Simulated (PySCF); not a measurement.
**A series of related molecules**

Computed with TDDFT CAM-B3LYP/aug-cc-pVDZ excited states, vertical, gas phase in PySCF 2.14.0. Geometry: PBE0-D3(BJ)/def2-SVP.

Each molecule in one low-energy conformer. The parent is C1=C[C@H]2C=C[C@@H]1C2.

The calculation is non-relativistic, which matters for the atoms heavier than Zn.

Question: How does the largest two-photon cross section among the few lowest singlets (linear parallel light, single beam, Lorentzian half width 0.1 eV, states within 0.08 eV summed) change along this series?
- C1=C[C@H]2C=C[C@@H]1C2 (base)
- CSC1=C[C@H]2C=C[C@@H]1C2 (H replaced by SCH3)
- C[Se]C1=C[C@H]2C=C[C@@H]1C2 (H replaced by SeCH3)
- COC1=C[C@H]2C=C[C@@H]1C2 (H replaced by OCH3)
- C#CC1=C[C@H]2C=C[C@@H]1C2 (H replaced by ethynyl)
- FC1=C[C@@H]2C=C[C@H]1C2 (H replaced by F)

Answer: 
| molecule | S1 (eV) | f(S1) | largest σ (GM) | at photon λ (nm) |
| --- | --- | --- | --- | --- |
| C1=C[C@H]2C=C[C@@H]1C2 | 5.11 | 0.000 | 3.9 | 397 |
| CSC1=C[C@H]2C=C[C@@H]1C2 | 4.69 | 0.043 | 1.4 | 422 |
| C[Se]C1=C[C@H]2C=C[C@@H]1C2 | 4.48 | 0.013 | 2.1 | 430 |
| COC1=C[C@H]2C=C[C@@H]1C2 | 4.92 | 0.006 | 3.3 | 431 |
| C#CC1=C[C@H]2C=C[C@@H]1C2 | 4.60 | 0.067 | 1.8 | 435 |
| FC1=C[C@@H]2C=C[C@H]1C2 | 5.14 | 0.000 | 3.8 | 395 |

The largest two-photon cross section among the few lowest singlets (linear parallel light, single beam, Lorentzian half width 0.1 eV, states within 0.08 eV summed) is lowest for CSC1=C[C@H]2C=C[C@@H]1C2 and highest for C1=C[C@H]2C=C[C@@H]1C2.

Time and hardware: 6 timed runs behind this (inputs of 15 to 19 atoms) took 39 s to 2.5 min of wall time each (median 76 s), on one thread of Arm Neoverse V2 or Intel Xeon 6975P-C. The hosts were shared with other jobs, which can slow a run.
